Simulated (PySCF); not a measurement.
Compound: C₂H₉B₂NO.
Cartesian coordinates in Å at the GFN2-xTB level; atoms count from 1:
```xyz
15
C2H9B2NO angstrom
B      3.1317   -0.0837   -0.1847
N      1.7337   -0.1154   -0.1659
B      0.8112    0.4848   -1.0885
O     -0.5199    0.4073   -0.9764
C     -1.2267   -0.2619    0.0468
C     -2.7087    0.0756   -0.0633
H      3.7272   -0.6286    0.6667
H      3.6737    0.4859   -1.0497
H      1.3068   -0.6223    0.5987
H      1.2050    1.0880   -2.0095
H     -1.0813   -1.3462   -0.0572
H     -0.8498    0.0445    1.0326
H     -3.2653   -0.4313    0.7207
H     -3.0903   -0.2372   -1.0313
H     -2.8516    1.1486    0.0335
```

The closed-shell ground state was solved at several levels (PySCF, density fitting, gas phase, non-relativistic).

| level | basis functions | HOMO (eV) | LUMO (eV) | gap (eV) | dipole (D) |
| --- | --- | --- | --- | --- | --- |
| B3LYP/def2-SVPD | 195 | -8.45 | -0.79 | 7.66 | 2.80 |
| PBE0/pcSseg-1 | 147 | -8.66 | -0.51 | 8.15 | 2.90 |

Task: What might B3LYP/pcJ-1 (252 basis functions) give for the same quantities?

Result: HOMO -8.40 eV, LUMO -0.72 eV, gap 7.68 eV, dipole 2.91 D.

Task: Over all these levels, which gives the widest orbital gap and which the narrowest?

Result: PBE0/pcSseg-1 (global hybrid, 25 % exact exchange) has the widest, 8.15 eV, and B3LYP/def2-SVPD (global hybrid, 20 % exact exchange) the narrowest, 7.66 eV. Functional and basis both differ between the two, so the spread mixes both effects.

Task: How far do the dipole and the HOMO energy spread over the levels?

Result: The dipole runs from 2.80 to 2.91 D (mean 2.87 D) and the HOMO from -8.66 to -8.40 eV.

One conformer stands for the species.

Wall-clock times with 15 atoms in the input: PBE0/pcSseg-1 NMR shielding, 15 s on one thread of Arm Neoverse V1; TDDFT B3LYP/def2-SVPD, 28 s on one thread of Arm Neoverse V1; B3LYP/pcJ-1 indirect spin-spin coupling, 89 s on one thread of Arm Neoverse N1. The times give a sense of scale, and aren't a controlled comparison. The hosts were shared with other jobs, which can slow a run.
